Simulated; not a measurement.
Computed with an electronic-structure code on PBE0-D4/def2-TZVP structures; ΔE is electronic, products minus reactants. CCSD(T)/CBS is the MP2 limit (def2-TZVPP, def2-QZVPP) plus CCSD(T) − MP2 in def2-TZVPP, frozen cores. This one scheme is used for every species. DFT in def2-TZVPP. B3LYP here is the variant with VWN-RPA as its local correlation; programs differ in this. One conformer a species, not always the lowest.

Reaction (substitution at a C–O bond): `BOC=N` + `NCS` → `N=CNCS` + `BO`

```json
{"level": "PBE-D4", "ΔE (kJ/mol)": "-74.1", "difference from CCSD(T)/CBS": "-8.3"}
{"level": "r2SCAN-D4", "ΔE (kJ/mol)": "-72.3", "difference from CCSD(T)/CBS": "-6.5"}
{"level": "PBE0-D4", "ΔE (kJ/mol)": "-71.8", "difference from CCSD(T)/CBS": "-6.0"}
{"level": "B3LYP-D4", "ΔE (kJ/mol)": "-69.1", "difference from CCSD(T)/CBS": "-3.3"}
{"level": "ωB97X-V", "ΔE (kJ/mol)": "-65.0", "difference from CCSD(T)/CBS": "0.8"}
{"level": "ωB97M-V", "ΔE (kJ/mol)": "-65.8", "difference from CCSD(T)/CBS": "0.0"}
{"level": "B2PLYP", "ΔE (kJ/mol)": "-65.9", "difference from CCSD(T)/CBS": "-0.1"}
{"level": "PBE", "ΔE (kJ/mol)": "-70.1", "difference from CCSD(T)/CBS": "-4.3"}
{"level": "r2SCAN", "ΔE (kJ/mol)": "-71.1", "difference from CCSD(T)/CBS": "-5.3"}
{"level": "PBE0", "ΔE (kJ/mol)": "-68.3", "difference from CCSD(T)/CBS": "-2.5"}
{"level": "B3LYP", "ΔE (kJ/mol)": "-62.9", "difference from CCSD(T)/CBS": "2.9"}
{"level": "HF/def2-TZVPP", "ΔE (kJ/mol)": "-48.4", "difference from CCSD(T)/CBS": "17.4"}
{"level": "MP2/def2-TZVPP", "ΔE (kJ/mol)": "-73.0", "difference from CCSD(T)/CBS": "-7.2"}
{"level": "SCS-MP2/def2-TZVPP", "ΔE (kJ/mol)": "-65.9", "difference from CCSD(T)/CBS": "-0.1"}
{"level": "CCSD/def2-TZVPP", "ΔE (kJ/mol)": "-61.4", "difference from CCSD(T)/CBS": "4.4"}
{"level": "CCSD(T)/def2-TZVPP", "ΔE (kJ/mol)": "-64.7", "difference from CCSD(T)/CBS": "1.1"}
{"level": "HF/def2-QZVPP", "ΔE (kJ/mol)": "-47.7", "difference from CCSD(T)/CBS": "18.1"}
{"level": "MP2/def2-QZVPP", "ΔE (kJ/mol)": "-73.4", "difference from CCSD(T)/CBS": "-7.6"}
{"level": "SCS-MP2/def2-QZVPP", "ΔE (kJ/mol)": "-66.4", "difference from CCSD(T)/CBS": "-0.6"}
{"level": "HF/CBS(def2)", "ΔE (kJ/mol)": "-47.6", "difference from CCSD(T)/CBS": "18.2"}
{"level": "MP2/CBS(def2)", "ΔE (kJ/mol)": "-74.1", "difference from CCSD(T)/CBS": "-8.3"}
{"level": "CCSD/CBS(def2)", "ΔE (kJ/mol)": "-62.6", "difference from CCSD(T)/CBS": "3.2"}
{"level": "CCSD(T)/CBS", "ΔE (kJ/mol)": "-65.8", "difference from CCSD(T)/CBS": "0"}
```

Largest T1 diagnostic among the species: 0.015.

In def2-TZVPP, CCSD(T) changes the Hartree–Fock value by −16.3 kJ/mol (the triples alone add −3.2 kJ/mol) and MP2 changes it by −24.6 kJ/mol. The D4 term adds −6.2 kJ/mol with B3LYP and −3.5 kJ/mol with PBE0; it sums over pairs of atoms, weighted by their polarisabilities, and B3LYP, whose exchange is more repulsive, gets the larger term.

CCSD(T)/CBS has its own doubt, a few kJ/mol and more with outer-core shells, so smaller differences from it don't rank the levels.

Wall-clock times of runs on species here (5 to 11 atoms): PBE-D4/def2-TZVPP single point (4 runs), 0.75 to 2 s each on 2 to 4 threads; B3LYP-D4/def2-TZVPP single point (4 runs), 0.85 to 3.4 s each on 2 to 4 threads; wB97X-V/def2-TZVPP single point (4 runs), 2.3 to 6.5 s each on 2 to 4 threads; MP2/def2-QZVPP single point (3 runs), 11 to 17 s each on 2 to 4 threads; CCSD(T)/def2-TZVPP single point (4 runs), 2.5 s to 1.8 min each on 2 to 4 threads; PBE0-D4/def2-TZVP vibrational analysis (3 runs), 13 to 77 s each on 2 threads. They ran on Arm Neoverse V1 or Arm Neoverse V2 (where recorded). Some hosts were shared, so the times are rough. The program was a development build.
